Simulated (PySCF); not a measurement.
Ra⁺: excitation energy

Ra⁺ [Rn] 7s1 (2S) → Ra⁺ [Rn] 6d1 (2D), as a difference of total energies. Computed with PySCF 2.14 in aug-cc-pVTZ-X2C (10s9p7d4f, 100 functions), with scalar relativity by spin-free X2C-1e. The calculations carry no spin-orbit coupling.

```
 method  excitation energy (eV)
    UHF                   1.609
  B3LYP                   1.498
r2SCAN0                   1.326
```

Problem. Which method comes closest to the reference value, and which is furthest?

Solution. The reference is 1.622 eV (measured; NIST levels, between the centres of gravity of the two terms). Closest: UHF (error -0.013 eV); furthest: r2SCAN0 (error -0.296 eV).
